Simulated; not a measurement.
Trial structure: MnF2 (intended: SMILES [F][Mn][F]), positions of Mn1 and F2 exchanged.

```xyz
3

Mn    -0.2297     1.2720    -1.1093
F      0.0620     0.0033    -0.0077
F      0.1677    -1.2753     1.1171
```
Charge 0, spin multiplicity 6.

Task: Where does a relaxation with PBE-D3(BJ)/def2-TZVP, unrestricted as run take it?

Result: After 5 energy evaluations the energy has fallen by 14.0 kcal/mol and it ends as a complex of FMn + F (closest contact F2···F3 2.2 Å). The end point (C∞v): very flat minimum (lowest mode 19 cm⁻¹).

Final geometry:
```xyz
3

Mn    -0.2274     1.4318    -1.2510
F     -0.0005     0.1029    -0.0911
F      0.2278    -1.5347     1.3423
```

Another start of this set ends 116.8 kcal/mol lower at this level (the intended structure, SMILES [F][Mn][F]; D∞h). <S²> is 9.39 against 8.75 for a pure state, so the energy is that of a mixture of spin states. The multiplicity was held at 6; other spin states were not compared, and one may lie lower. Which piece holds the spin is not read from the run. Distances between the pieces and their soft modes are only loosely converged. Bonds are judged by distance (1.2 times the sum of covalent radii, 1.32 for bridging hydrogen, 1.5 where pieces are held stiffly; atoms across a flat four-ring of two O, N, S or halogen bridges, and doubly bridged s-block atoms, are not joined).
